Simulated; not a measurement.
A set of 12 reactions (ligand exchange), with CCSD(T)/CBS values in kJ/mol:

| reaction | ΔE |
| --- | --- |
| `OCC[SiH2]S` + `N[SiH3]` → `[SiH3]N[SiH2]S` + `CCO` | -67.4 |
| `C[SiH]([SiH3])[NH][AlH2]` + `OCO` → `OCO[SiH3]` + `C[SiH2][NH][AlH2]` | -77.4 |
| `C[SiH2]C(F)Br` + `N=CF` → `C[SiH2]/N=C/F` + `FCBr` | -63.2 |
| `[CH3][AlH][O][SiH3]` + `[NH2][Al]([OH])[SH]` → `[NH2][Al]([SH])[O][SiH3]` + `[CH3][AlH][OH]` | -4.6 |
| `N[SiH2][Si](N)(F)F` + H₂S → `N[SiH2]S` + `N[SiH](F)F` | -81.8 |
| `C[SiH2]C(F)S` + `BNC` → `BN(C)[SiH2]C` + `FCS` | -52.6 |
| `FB[SiH2][SiH3]` + HCl → `[SiH3]Cl` + `FB[SiH3]` | -83.8 |
| `CC[Te][SiH3]` + `C[Si](O)(O)Br` → `C[Si](O)(Br)O[SiH3]` + `CC[TeH]` | -45.0 |
| `CO[SiH2]N` + `[SH][GeH3]` → `CO[SiH2][S][GeH3]` + NH₃ | -9.3 |
| `[SiH3]C(Cl)[TeH]` + `O=C[SiH](O)Cl` → `O=C[SiH](Cl)O[SiH3]` + `ClC[TeH]` | -98.1 |
| `C[SiH](F)[SnH3]` + `CCO` → `CCO[SiH](C)F` + `[SnH4]` | -98.7 |
| `C[Si](O)(F)Cl` + `C=N` → `C=N[Si](O)(F)Cl` + CH₄ | -39.8 |

Isolated molecules relaxed with PBE0-D4/def2-TZVP; ΔE leaves out vibrations. CBS: MP2 limit from def2 TZ/QZ plus the TZ coupled-cluster correction, frozen cores. This one scheme is used for every species. DFT in def2-TZVPP. B3LYP here is the variant with VWN-RPA as its local correlation; programs differ in this. Elements past krypton have def2 core potentials. For Br, Ge, Sn, Te outer-core shells are correlated without core-valence functions, which leaves a few kJ/mol of doubt a bond. Scalar relativity is left out up to krypton. One conformer a species, not always the lowest.

Q: Give the mean, mean absolute and largest difference (level minus CCSD(T)/CBS, kJ/mol) for: PBE-D4, ωB97X-V, ωB97M-V, B3LYP, HF/def2-TZVPP, MP2/def2-TZVPP, SCS-MP2/def2-TZVPP, CCSD/def2-TZVPP, CCSD(T)/def2-TZVPP, HF/def2-QZVPP, MP2/def2-QZVPP, SCS-MP2/def2-QZVPP, HF/CBS(def2), CCSD/CBS(def2). (Estimate.)

A: the program gave:
| level | mean | mean absolute | largest |
| --- | --- | --- | --- |
| PBE-D4 | 10.5 | 11.5 | 24.8 |
| ωB97X-V | 0.2 | 2.7 | 5.8 |
| ωB97M-V | -0.9 | 2.6 | -7.3 |
| B3LYP | -1.2 | 4.8 | 13.8 |
| HF/def2-TZVPP | -14.6 | 18.1 | -34.8 |
| MP2/def2-TZVPP | -3.7 | 3.9 | -8.4 |
| SCS-MP2/def2-TZVPP | -5.8 | 6.5 | -12.4 |
| CCSD/def2-TZVPP | -2.5 | 3.9 | -9.6 |
| CCSD(T)/def2-TZVPP | -0.9 | 2.2 | -7.8 |
| HF/def2-QZVPP | -15.6 | 19.3 | -36.4 |
| MP2/def2-QZVPP | -3.6 | 4.2 | -9.6 |
| SCS-MP2/def2-QZVPP | -5.7 | 6.2 | -12.9 |
| HF/CBS(def2) | -15.7 | 19.5 | -36.7 |
| CCSD/CBS(def2) | -1.7 | 2.4 | -5.6 |

The largest T1 diagnostic in the set is 0.015, for `FB[SiH2][SiH3]` (customary mark 0.02).

CCSD(T)/CBS is a level of theory with its own doubt, and the functionals carry their triple-zeta basis error, so these figures describe this set and don't rank the functionals.

Wall-clock times of runs on species here (2 to 15 atoms): PBE-D4/def2-TZVPP single point (47 runs), 0.2 to 17 s each on 2 to 4 threads, plus one NVIDIA H100 GPU for 5 of the runs; wB97X-V/def2-TZVPP single point (47 runs), 0.45 to 19 s each on 2 to 4 threads, plus one NVIDIA H100 GPU for 5 of the runs; MP2/def2-QZVPP single point (35 runs), 3.6 to 42 s each on 2 to 4 threads, plus one NVIDIA H100 GPU for 7 of the runs; PBE0-D4/def2-TZVP vibrational analysis (34 runs), 1.5 s to 5.2 min each on 2 to 4 threads, plus one NVIDIA H100 GPU for one of the runs. They ran on various AMD EPYC, Arm Neoverse and Intel Xeon processors (where recorded). Some hosts and some GPUs were shared with other jobs. The program was a development build.
